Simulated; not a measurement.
Correlation energies from several functionals, in hartree. Species: Mt4+ [Rn] 5f14 6d5; Th4+ [Rn]; Sn22+ [Ar] 3d10. All-electron calculation, non-relativistic Kohn-Sham, exchange-only PBE, spin-polarised, spherical densities, point nucleus. Program: a radial shooting solver on a logarithmic mesh with Libxc functionals. Every spin shell is full or empty, so the densities are truly spherical. Functionals are evaluated on that one density, not self-consistently.

\begin{tabular}{lrrr}
functional & Mt4+ & Th4+ & Sn22+ \\ \hline
PW92 & -11.599 & -9.2438 & -3.2072 \\
VWN5 & -11.644 & -9.2802 & -3.2202 \\
PBE & -7.0126 & -5.4526 & -1.5840 \\
P86 & -7.8317 & -6.1291 & -1.9121 \\
PW91 & -7.4999 & -5.8523 & -1.7613 \\
OP (B88) & -5.8264 & -4.6802 & -1.5201 \\
SCAN & -7.0530 & -5.4763 & -1.5600 \\
r2SCAN & -7.0511 & -5.4977 & -1.5714 \\
\end{tabular}

Timing: 3 timed runs behind this took 0.35 to 0.79 s of wall time each, on one thread (processor not recorded).
